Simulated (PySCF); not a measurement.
# Dipole moment and polarisability of (H2Al-mu-NHMe)2

Species: (H2Al-mu-NHMe)2, C2H12Al2N2.
Geometry (PBE0-D3(BJ)/def2-SVP, Å), atoms numbered from 1 in this order:
```xyz
18
C2H12Al2N2 angstrom
Al     0.2989    1.1513   -0.7473
H      1.7809    1.7431   -0.6692
H     -0.8592    1.7992   -1.6361
N     -0.3929    0.7887    1.0620
C     -1.6793    1.3841    1.4469
Al    -0.3217   -1.1561    0.7447
H      0.8254   -1.8171    1.6382
H     -1.8097   -1.7294    0.6534
N      0.3877   -0.7926   -1.0582
C      1.6843   -1.3767   -1.4264
H      0.3126    1.0459    1.7557
H     -1.6242    2.4833    1.4987
H     -2.0306    1.0094    2.4218
H     -2.4424    1.1265    0.6985
H     -0.3062   -1.0561   -1.7606
H      2.0370   -1.0102   -2.4038
H      1.6435   -2.4773   -1.4636
H      2.4395   -1.0991   -0.6770
```

Level: PBE0/def2-SVPD (PySCF), static field, nuclei fixed, core orbitals frozen in the response. The polarisability tensor in these axes (au):

```
x   96.78 -4.54 -7.48
y   -4.54 98.16 -1.16
z   -7.48 -1.16 92.82
```

Task: Give the principal values, the mean and the anisotropy Δα = √{½[(α1 − α2)² + (α2 − α3)² + (α1 − α3)²]}.

Result: Principal values 85.91, 97.71 and 104.15 au; mean 95.92 au = 14.21 Å³ = 15.82 × 10⁻⁴⁰ C²·m²/J; Δα = 16.02 au (17 % of the mean).

Task: What is the dipole moment?

Result: 0.04 D; point group C2h allows none, and the residue is numerical.

Task: What depolarisation ratio follows for Rayleigh scattering of linearly polarised light, taking the static tensor?

Result: ρ = 3Δα²/(45ᾱ² + 4Δα²) = 770.2/(414057 + 1027.0) = 0.00186.

Task: Find the Langevin capture rate constant for O2+ (31.990 u) meeting this molecule (118.063 u), k = 2.342 × 10⁻⁹ cm³/s × √(α in Å³ / reduced mass in u).

Result: The reduced mass is 25.17 u, so k = 1.76 × 10⁻⁹ cm³/s.

Task: In TDDFT the mean static polarisability is Σ f/ω² over all singlet excitations (ω in hartree). How much of it do the 15 lowest give? Their energies (eV) and oscillator strengths: 6.31, 0.0000; 6.53, 0.0002; 6.58, 0.0000; 6.86, 0.0155; 6.98, 0.0002; 7.09, 0.1081; 7.19, 0.0007; 7.49, 0.0002; 7.50, 0.1573; 7.65, 0.0004; 7.67, 0.0196; 7.74, 0.1504; 7.78, 0.0007; 7.78, 0.0003; 7.88, 0.0012.

Result: They add up to 6.06 au, 6.3 % of the 95.92 au; the largest single term is 2.07 au, from the state at 7.50 eV. Terms in order: 0.00, 0.00, 0.00, 0.24, 0.00, 1.59, 0.01, 0.00, 2.07, 0.00, 0.25, 1.86, 0.01, 0.00, 0.01 au. Higher excitations give the rest. The strengths listed sum to 0.455.

Task: Directions of the eigenvectors, and the extent of the frame along each?

Result: Largest value along (0.75, -0.48, -0.45), where the nuclei span 6.19 Å; middle along (0.22, 0.82, -0.53), 4.35 Å; least along (0.62, 0.30, 0.72), 3.56 Å. The response follows the extents in order.

Task: What are the principal values of the traceless quadrupole moment, Θ = ½Σq(3rr − r²1), about the centre of nuclear charge?

Result: -14.67, -4.21, 18.88 D·Å. The electronic extent ⟨r²⟩ about the same centre is 1033 bohr², a root-mean-square distance of 2.13 Å for the 64 electrons.

The structure is a single PBE0-D3(BJ)/def2-SVP conformer in the gas phase; no vibrational or solvent corrections.

Cost: the TDDFT PBE0/def2-SVPD run behind this (18 atoms in its input) took 51 s on one thread of Arm Neoverse V1, with a peak memory of 0.95 GiB. The host was shared with other jobs.
